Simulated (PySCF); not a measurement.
Species: C₇H₈O₂.
Z-matrix (Å and degrees, PBE0-D3(BJ)/def2-SVP geometry), rows numbered from 1:
```
C 
C   1  1.3427
C   2  1.4460  1  124.40
C   3  1.3525  2  124.19  1  -179.94
C   4  1.4412  3  124.17  2   179.92
C   5  1.3417  4  123.06  3  -179.93
O   6  1.3672  5  119.92  4   179.97
C   7  1.3460  6  118.45  5   179.88
O   8  1.1936  7  125.67  6     0.10
H   1  1.0944  2  121.19  3    -0.04
H   1  1.0922  2  121.60  3   179.98
H   2  1.0968  1  119.18  3  -179.95
H   3  1.0969  2  116.97  1     0.04
H   4  1.0969  3  118.72  2    -0.01
H   5  1.0949  4  118.58  3     0.06
H   6  1.0927  5  124.89  4    -0.02
H   8  1.1077  7  108.55  6  -179.90
```

Computed with PySCF at CAM-B3LYP/def2-SVPD, non-relativistic, on one gas-phase PBE0-D3(BJ)/def2-SVP geometry that isn't relaxed in the solvent. The solvent is an IEF-PCM continuum (cavity from Bondi-type radii × 1.2), and excitations are vertical TDDFT with non-equilibrium linear response and a frozen core. The model holds no explicit solvent molecules, cavitation or dispersion.

| run | E − E(gas) (kJ/mol) | HOMO (eV) | HOMO–LUMO gap (eV) | dipole (D) | lowest singlet (eV) | static polarisability (au) |
| --- | --- | --- | --- | --- | --- | --- |
| gas | 0.00 | -7.35 | 6.67 | 1.68 | 4.60 | 120.7 |
| P | -26.46 | -7.25 | 6.68 | 2.07 | 4.34 | 167.4 |
| Q | -10.23 | -7.29 | 6.67 | 1.85 | 4.36 | 137.5 |

Question: The runs were made in cyclohexane and dimethylsulfoxide. Which run belongs to which solvent?

Answer: P = dimethylsulfoxide, Q = cyclohexane. The dielectric constants are 2.017 (cyclohexane), 46.83 (dimethylsulfoxide), and the energy falls further as ε rises. The optical constants n² used for the excitations are 2.04, 2.19 in the same order. In this model the ground state sees the solvent through ε alone.

Question: How constant is the ratio of the lowering to (ε − 1)/(2ε + 1)?

Answer: 
```
          solvent  (ε − 1)/(2ε + 1)  E − E(gas) (kJ/mol)  ratio (kJ/mol)  polarisation term (kJ/mol)
      cyclohexane             0.202               -10.23           -50.7                      -10.75
dimethylsulfoxide             0.484               -26.46           -54.7                      -29.93
```

The ratio changes by +7.9 % in size from cyclohexane to dimethylsulfoxide. The polarisation term is half the interaction of the solute with the induced surface charges.

Timing: 3 timed runs behind this (TDDFT CAM-B3LYP/def2-SVPD; inputs of 17 atoms) needed 2.2 to 3.3 min of wall time each, on one thread (processor not recorded).
